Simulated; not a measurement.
Q: Cf, configuration [Rn] 5f10 7s2. All-electron calculation, Dirac Kohn-Sham, PBEsol, spin-unpolarised, spherical densities, finite nucleus; open shells fill j = l - 1/2 first; Fermi nuclear charge, rms radius 5.84 fm (estimated from 0.836 A^(1/3) + 0.57 fm). Program: a radial shooting solver on a logarithmic mesh with Libxc functionals. Some entries of the table are withheld. Estimate them.

orbital,occ.,eigenvalue (eV),<r> (bohr)
1s1/2,2,(1),0.01241
2s1/2,2,-25850.53,0.05118
2p1/2,2,-25019.81,0.04101
2p3/2,4,-19756.70,0.05209
3s1/2,2,-6654.040,0.1337
3p1/2,2,-6266.214,0.1250
3p3/2,4,-5033.626,0.1448
3d3/2,4,-4418.747,(2)
3d5/2,6,-4178.178,(3)
4s1/2,2,-1754.555,0.2888
4p1/2,2,-1574.686,0.2859
4p3/2,4,-1243.110,0.3241
4d3/2,4,-957.3686,0.3183
4d5/2,6,-897.8425,0.3294
4f5/2,6,-521.2566,(4)
4f7/2,8,-504.9418,(5)
5s1/2,2,-398.8724,0.5901
5p1/2,2,-325.3658,0.6088
5p3/2,4,-240.9481,0.6897
5d3/2,4,-133.0244,0.7583
5d5/2,6,-120.4867,0.7863
6s1/2,2,-55.7132,(6)
6p1/2,2,(7),1.462
6p3/2,4,(8),1.745
5f5/2,6,-4.7138,1.185
7s1/2,2,-4.0048,3.925
5f7/2,4,-3.1094,1.242

A: 
(1) 1s1/2 eigenvalue (eV): -135064.4
(2) 3d3/2 <r> (bohr): 0.1244
(3) 3d5/2 <r> (bohr): 0.1301
(4) 4f5/2 <r> (bohr): 0.3132
(5) 4f7/2 <r> (bohr): 0.3185
(6) 6s1/2 <r> (bohr): 1.307
(7) 6p1/2 eigenvalue (eV): -34.1190
(8) 6p3/2 eigenvalue (eV): -21.2315

The calculation behind this took 0.16 s (wall time) on one thread (processor not recorded).
